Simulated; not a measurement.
Q: Charge is removed step by step from the 6d3/2 level of the neptunium ion Np+, starting from [Rn] 5f4 6d(3/2: 1, 5/2: 0) 7s1. Level of theory: Dirac Kohn-Sham, PBE, spin-unpolarised, spherical densities, point nucleus; open shells fill j = l - 1/2 first (a radial shooting solver on a logarithmic mesh with Libxc functionals). At the starting occupation the eigenvalue is -8.138 eV. Estimate the energy to remove one whole electron from this level, the eigenvalue at the end, and how far E(n) bends from a straight line.

A: Delta-SCF 11.844 eV; final eigenvalue -15.732 eV; the deviation from the straight line is -0.950 eV at 0.5 electron removed, the largest on the grid computed. Slater's transition state (half an electron removed) gives 11.799 eV. Integrating minus the eigenvalue over the occupation (Janak's theorem) gives 11.844 eV. The mean slope of the eigenvalue, de/dn, is 7.59 eV per electron.

Timing: 11 timed runs behind this took 0.19 to 0.21 s of wall time each (median 0.2 s), on one thread (processor not recorded).
